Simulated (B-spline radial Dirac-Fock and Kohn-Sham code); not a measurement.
Magnetic form factor of the 4f shell of Pu³⁷⁺

System: Pu³⁷⁺ in the configuration [Kr] 4d10 4f11.

These are calculated numbers from a radial finite-basis atomic code; the model is configuration-average Dirac-Fock orbitals. ⟨j_K⟩ is the integral of the 4f radial density with the spherical Bessel function j_K(4πsr), s = sin θ/λ.

Hund's rules give S = 3/2, L = 6, J = 15/2 for 4f11, so g = 1.200, and the dipole approximation is F = ⟨j0⟩ + C₂⟨j2⟩ with C₂ = (2 − g)/g = 0.667.

```csv
s (Å⁻¹),⟨j0⟩,⟨j2⟩,⟨j4⟩,⟨j6⟩,F (dipole)
0,1.0000,0.0000,0.0000,0.0000,1.0000
0.05,0.9979,0.0008,0.0000,0.0000,0.9985
0.1,0.9916,0.0033,0.0000,0.0000,0.9939
0.15,0.9813,0.0075,0.0000,0.0000,0.9862
0.2,0.9669,0.0131,0.0001,0.0000,0.9757
0.25,0.9488,0.0202,0.0002,0.0000,0.9623
0.3,0.9271,0.0287,0.0003,0.0000,0.9462
0.35,0.9021,0.0383,0.0006,0.0000,0.9276
0.4,0.8740,0.0490,0.0010,0.0000,0.9067
0.45,0.8432,0.0605,0.0016,0.0000,0.8836
0.5,0.8101,0.0726,0.0024,0.0001,0.8585
0.6,0.7381,0.0982,0.0047,0.0001,0.8035
0.7,0.6608,0.1242,0.0081,0.0003,0.7436
0.8,0.5811,0.1492,0.0127,0.0007,0.6806
0.9,0.5017,0.1719,0.0187,0.0013,0.6163
1,0.4247,0.1914,0.0258,0.0022,0.5523
1.1,0.3520,0.2070,0.0340,0.0035,0.4901
1.2,0.2850,0.2184,0.0430,0.0052,0.4307
1.4,0.1714,0.2282,0.0622,0.0102,0.3235
1.6,0.0864,0.2225,0.0807,0.0172,0.2347
```

Radial moments of the shell: ⟨r²⟩ = 0.1140, ⟨r⁴⟩ = 0.02127, ⟨r⁶⟩ = 0.005924 in powers of bohr.
